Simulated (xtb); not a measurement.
Someone meant to run GFN2-xTB in xtb on hydrogen bromide (HBr), singlet, geometry from GFN2-xTB, atoms displaced at random by about 0.06 Å a coordinate.

The xtb input:
```
$ xtb mol.xyz --gfn 2 --chrg 0 --uhf 0 --opt --cycles 2 --json

# file mol.xyz
2

Br     0.02175775     0.06330472    -0.03207820
H     -0.12396109     0.02995556     1.34882826
```

What the program printed (banner, timings and long lists left out):

```
         8                          0.0364936               0.9930
         9                          0.0364936               0.9930
        10                          0.7221515              19.6507
      -------------------------------------------------------------
                  HL-Gap            0.2599372 Eh            7.0733 eV
             Fermi-level           -0.2979608 Eh           -8.1079 eV

     #   Z          covCN         q      C6AA      α(0)
     1  35 Br       0.872    -0.268   192.381    22.363
     2   1 H        0.872     0.268     0.817     1.416

 Mol. C6AA /au·bohr⁶  :        218.267475
 Mol. C8AA /au·bohr⁸  :      12866.997643
 Mol. α(0) /au        :         23.778649

Wiberg/Mayer (AO) data.
largest (>0.10) Wiberg bond orders for each atom

 ---------------------------------------------------------------------------
     #   Z sym  total        # sym  WBO       # sym  WBO       # sym  WBO
 ---------------------------------------------------------------------------
     1  35 Br   0.928 --     2 H    0.928
     2   1 H    0.928 --     1 Br   0.928
 ---------------------------------------------------------------------------

Topologies differ in total number of bonds
Writing topology from bond orders to xtbtopo.mol

molecular dipole:
                 x           y           z       tot (Debye)
 q only:       -0.074      -0.017       0.704
   full:       -0.106      -0.024       1.002       2.562
molecular quadrupole (traceless):
                xx          xy          yy          xz          yz          zz
 q only:       -0.860      -0.007      -0.886      -0.241       0.061       1.747
  q+dip:       -1.081      -0.012      -1.113      -0.296       0.098       2.194
   full:       -1.452      -0.009      -1.496      -0.416       0.070       2.948

optimized geometry written to: xtbopt.xyz

           -------------------------------------------------
          | TOTAL ENERGY               -4.588717678046 Eh   |
          | GRADIENT NORM               0.000106471220 Eh/α |
          | HOMO-LUMO GAP               7.073250366743 eV   |
           -------------------------------------------------
```

Q: Find the mistake and give the fix.

A: --cycles 2 stops the optimiser early. The run doesn't converge: `*** FAILED TO CONVERGE GEOMETRY OPTIMIZATION IN 2 ITERATIONS ***`. Mend: leave the default.
```diff
-$ xtb mol.xyz --gfn 2 --chrg 0 --uhf 0 --opt --cycles 2 --json
+$ xtb mol.xyz --gfn 2 --chrg 0 --uhf 0 --opt --json
```
The mended run converges to -4.58872 Eh.
